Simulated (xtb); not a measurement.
Relaxation of C2H10OSi2 (intended: SMILES C[SiH2][Si@@H](C)O; bond Si3-H11 stretched by 0.9 A). Method: GFN2-xTB (xtb 6.7.1).

```bash
xtb start.xyz --gfn 2 --chrg 0 --uhf 0 --ohess vtight --cycles 600 --iterations 500
```

```xyz
15

C      0.419262     1.600092    -1.408283
Si    -0.385287    -0.082629    -1.353608
Si    -0.560167    -0.743377     0.771803
C      1.142363    -0.820591     1.532003
O     -1.523994     0.377676     1.643155
H      0.501578     1.936101    -2.462154
H      1.431641     1.540039    -0.958553
H     -0.197553     2.322814    -0.835710
H     -1.725062    -0.006369    -1.954090
H      0.439206    -1.044982    -2.098780
H     -1.561944    -2.890078     0.855311
H      1.768565    -1.537742     0.962692
H      1.061243    -1.155388     2.586361
H      1.608248     0.185573     1.497831
H     -2.418137     0.318869     1.221883
```

Output:

```
   -------------------------------------------------
          |                Calculation Setup                |
           -------------------------------------------------

          program call               : xtb start.xyz --gfn 2 --chrg 0 --uhf 0 --ohess vtight --cycles 600 --iterations 500
          coordinate file            : start.xyz


molecular fragmentation (1/2 indicates fragments):
111111111121111
# atoms in fragment 1/2:    14     1
 fragment masses (1/2) :      105.26        1.01
CMA distance (Bohr)    :   6.063
constraining FC (au)   :  0.0500

           -------------------------------------------------
          |                 G F N 2 - x T B                 |
           -------------------------------------------------

        Reference                      10.1021/acs.jctc.8b01176
      * Hamiltonian:
        H0-scaling (s, p, d)           1.850000    2.230000    2.230000
        zeta-weighting                 0.500000
      * Dispersion:
        s8                             2.700000
        a1                             0.520000
        a2                             5.000000
        s9                             5.000000
      * Repulsion:
        kExp                           1.500000    1.000000
        rExp                           1.000000
      * Coulomb:
        alpha                          2.000000
        third order                    shell-resolved
        anisotropic                    true
        a3                             3.000000
        a5                             4.000000
        cn-shift                       1.200000
        cn-exp                         4.000000
        max-rad                        5.000000


          ...................................................
          :                      SETUP                      :
          :.................................................:
          :  # basis functions                  42          :
          :  # atomic orbitals                  40          :
          :  # shells                           22          :
          :  # electrons                        32          :
          :  max. iterations                   500          :
          :  Hamiltonian                  GFN2-xTB          :
          :  restarted?                      false          :
          :  GBSA solvation                  false          :
          :  PC potential                    false          :
          :  electronic temp.          300.0000000     K    :
          :  accuracy                    1.0000000          :
          :  -> integral cutoff          0.2500000E+02      :
          :  -> integral neglect         0.1000000E-07      :
          :  -> SCF convergence          0.1000000E-05 Eh   :
          :  -> wf. convergence          0.1000000E-03 e    :
          :  Broyden damping             0.4000000          :
          :  net charge                          0          :
          :  unpaired electrons                  0          :
          ...................................................

 iter      E             dE          RMSdq      gap      omega  full diag
   1    -16.8795545 -0.168796E+02  0.541E+00    3.34       0.0  T
   2    -17.0021703 -0.122616E+00  0.378E+00    2.87       1.0  T
   3    -17.0143337 -0.121634E-01  0.268E+00    2.96       1.0  T
   4    -16.9925944  0.217393E-01  0.210E+00    2.60       1.0  T
   5    -17.0152544 -0.226600E-01  0.833E-01    2.86       1.0  T
   6    -17.0181261 -0.287165E-02  0.428E-01    2.80       1.0  T
   7    -17.0181503 -0.242626E-04  0.210E-01    2.80       1.0  T
   8    -17.0181914 -0.410620E-04  0.111E-01    2.80       1.0  T
   9    -17.0182583 -0.669306E-04  0.417E-02    2.79       1.0  T
  10    -17.0182565  0.180755E-05  0.268E-02    2.79       1.0  T
  11    -17.0182627 -0.614715E-05  0.571E-03    2.79       4.5  T
  12    -17.0182627 -0.192579E-07  0.254E-03    2.79      10.2  T
  13    -17.0182627 -0.148528E-07  0.117E-03    2.79      22.0  T
  14    -17.0182627 -0.287361E-08  0.380E-04    2.79      67.9  T
  15    -17.0182627 -0.753463E-09  0.125E-04    2.79     206.7  T

   *** convergence criteria satisfied after 15 iterations ***

         #    Occupation            Energy/Eh            Energy/eV
      -------------------------------------------------------------
         1        2.0000           -0.7851616             -21.3653
       ...           ...                  ...                  ...
        10        2.0000           -0.4762267             -12.9588
        11        2.0000           -0.4712127             -12.8224
        12        2.0000           -0.4619811             -12.5711
        13        2.0000           -0.4333203             -11.7912
        14        2.0000           -0.4198753             -11.4254
        15        2.0000           -0.3828080             -10.4167
        16        2.0000           -0.3510443              -9.5524 (HOMO)
[...]

     #   Z          #   Z                                           value/Å
     1   6 C        2  14 Si                                      1.8997984
     2  14 Si       3  14 Si                                      2.3123605 (max)
     3  14 Si       4   6 C                                       1.8979045
     3  14 Si       5   8 O                                       1.6361576
     1   6 C        6   1 H                                       1.0858168
     1   6 C        7   1 H                                       1.0865008
     1   6 C        8   1 H                                       1.0865179
     2  14 Si       9   1 H                                       1.4753090
     2  14 Si      10   1 H                                       1.4755031
     3  14 Si      11   1 H                                       1.4768181
     4   6 C       12   1 H                                       1.0859687
     4   6 C       13   1 H                                       1.0857962
     4   6 C       14   1 H                                       1.0863233
     5   8 O       15   1 H                                       0.9516311 (min)

 * 6 distinct bonds (by element types)

   Z      Z             #   av. dist./Å        max./Å        min./Å
   1 H    6 C           6     1.0861539     1.0865179     1.0857962
   1 H    8 O           1     0.9516311     0.9516311     0.9516311
   1 H   14 Si          3     1.4758767     1.4768181     1.4753090
   6 C   14 Si          2     1.8988515     1.8997984     1.8979045
   8 O   14 Si          1     1.6361576     1.6361576     1.6361576
Molecule has no symmetry elements
It seems to be the C1 point group
  14 Si  14 Si          1     2.3123605     2.3123605     2.3123605

           -------------------------------------------------
          |               Frequency Printout                |
           -------------------------------------------------
 projected vibrational frequencies (cm⁻¹)
eigval :       -0.00    -0.00    -0.00    -0.00     0.00     0.00
eigval :        9.34    96.26   108.43   130.65   176.49   185.17
eigval :      223.45   256.83   394.19   439.70   560.75   625.32
eigval :      654.61   690.80   729.89   748.45   778.29   811.98
eigval :      816.29   819.35   825.68   847.03   883.35  1371.88
eigval :     1375.16  1489.37  1491.11  1494.48  1496.62  2115.99
eigval :     2146.93  2160.23  3030.90  3033.12  3034.61  3039.97
eigval :     3040.74  3042.20  3692.31
 reduced masses (amu)
   1: 16.89   2: 14.40   3: 18.85   4: 15.19   5: 17.09   6: 18.97   7: 11.83   8:  9.77
   9:  1.61  10:  2.31  11: 16.82  12: 16.35  13: 14.32  14:  2.78  15:  7.08  16: 21.88
  17:  1.20  18:  1.92  19:  2.06  20:  3.55  21: 10.48  22: 15.19  23:  8.45  24:  3.35
  25:  4.68  26:  3.82  27:  4.46  28:  5.76  29: 17.40  30:  3.07  31:  3.07  32:  1.60
  33:  1.59  34:  1.60  35:  1.59  36:  1.84  37:  2.07  38:  1.65  39:  1.95  40:  1.73
  41:  1.87  42:  1.86  43:  1.61  44:  1.35  45:  1.88
 IR intensities (km·mol⁻¹)
   1:  0.05   2:  0.03   3:  0.08   4:  0.04   5:  0.01   6:  0.00   7:  0.47   8:  2.33
   9:  0.49  10:  0.89  11:  5.00  12:  4.02  13:  4.18  14:112.70  15: 28.94  16:  1.02
  17:  3.92  18:183.05  19:323.64  20: 58.99  21: 31.95  22: 94.46  23: 78.99  24: 95.12
  25:490.06  26: 15.07  27:118.27  28: 20.66  29:225.56  30:  2.47  31: 10.55  32:  0.26
  33:  0.41  34:  0.07  35:  0.94  36:163.56  37:702.38  38:228.66  39: 28.88  40: 46.74
  41: 31.58  42: 47.47  43:  6.50  44:  8.71  45: 10.91
 Raman intensities (Ä⁴*amu⁻¹)
   1:  0.00   2:  0.00   3:  0.00   4:  0.00   5:  0.00   6:  0.00   7:  0.00   8:  0.00
   9:  0.00  10:  0.00  11:  0.00  12:  0.00  13:  0.00  14:  0.00  15:  0.00  16:  0.00
  17:  0.00  18:  0.00  19:  0.00  20:  0.00  21:  0.00  22:  0.00  23:  0.00  24:  0.00
  25:  0.00  26:  0.00  27:  0.00  28:  0.00  29:  0.00  30:  0.00  31:  0.00  32:  0.00
  33:  0.00  34:  0.00  35:  0.00  36:  0.00  37:  0.00  38:  0.00  39:  0.00  40:  0.00
  41:  0.00  42:  0.00  43:  0.00  44:  0.00  45:  0.00
 output can be read by thermo (or use thermo option).
 writing <g98.out> molden fake output.
 recommended (thermochemical) frequency scaling factor: 1.0
           -------------------------------------------------
          |             Thermodynamic Functions             |
           -------------------------------------------------

c1  symmetry found (for desy threshold:  0.10E+00) used in thermo

          ...................................................
          :                      SETUP                      :
          :.................................................:
          :  # frequencies                          39      :
          :  # imaginary freq.                       0      :
          :  linear?                             false      :
          :  only rotor calc.                    false      :
          :  symmetry                               c1      :
          :  rotational number                       1      :
          :  scaling factor                  1.0000000      :
          :  rotor cutoff                   50.0000000 cm⁻¹ :
          :  imag. cutoff                  -20.0000000 cm⁻¹ :
          :.................................................:

    mode    ω/cm⁻¹     T·S(HO)/kcal·mol⁻¹    T·S(FR)/kcal·mol⁻¹   T·S(vib)
   ------------------------------------------------------------------------
       1      9.34    -2.42862 (  0.12%)    -1.55130 ( 99.88%)    -1.55237
       2     96.26    -1.05205 ( 93.22%)    -0.86229 (  6.78%)    -1.03918
       3    108.43    -0.98297 ( 95.67%)    -0.82706 (  4.33%)    -0.97622
       4    130.65    -0.87548 ( 97.90%)    -0.77185 (  2.10%)    -0.87330
       5    176.49    -0.70519 ( 99.36%)    -0.68281 (  0.64%)    -0.70505
       6    185.17    -0.67849 ( 99.47%)    -0.66859 (  0.53%)    -0.67844
       7    223.45    -0.57571 ( 99.75%)    -0.61294 (  0.25%)    -0.57581
       8    256.83    -0.50185 ( 99.86%)    -0.57170 (  0.14%)    -0.50195
   ------------------------------------------------------------------------

   temp. (K)  partition function   enthalpy   heat capacity  entropy
                                   cal/mol     cal/K/mol   cal/K/mol   J/K/mol
 298.15  VIB  0.400E+04             4484.780     27.032     28.512
         ROT  0.261E+06              888.752      2.981     27.768
         INT  0.104E+10             5373.533     30.013     56.280
         TR   0.106E+28             1481.254      4.968     39.881
         TOT                        6854.7865    34.9811    96.1614   402.3393

       T/K    H(0)-H(T)+PV         H(T)/Eh          T*S/Eh         G(T)/Eh
   ------------------------------------------------------------------------
    298.15    0.109238E-01    0.122253E+00    0.456894E-01    0.765638E-01
   ------------------------------------------------------------------------

         :::::::::::::::::::::::::::::::::::::::::::::::::::::
         ::                  THERMODYNAMIC                  ::
         :::::::::::::::::::::::::::::::::::::::::::::::::::::
         :: total free energy         -16.852905606361 Eh   ::
         ::.................................................::
         :: total energy              -16.929469364368 Eh   ::
         :: zero point energy           0.111329339336 Eh   ::
         :: G(RRHO) w/o ZPVE           -0.034765581330 Eh   ::
         :: G(RRHO) contrib.            0.076563758006 Eh   ::
         :::::::::::::::::::::::::::::::::::::::::::::::::::::

optimized geometry written to: xtbopt.xyz


           -------------------------------------------------
          | TOTAL ENERGY              -16.929469364368 Eh   |
          | TOTAL ENTHALPY            -16.807216227415 Eh   |
          | TOTAL FREE ENERGY         -16.852905606361 Eh   |
          | GRADIENT NORM               0.000158987859 Eh/α |
          | HOMO-LUMO GAP               4.476519266998 eV   |
           -------------------------------------------------
```

Convergence was not reached. Cause: the optimiser ran out of steps.
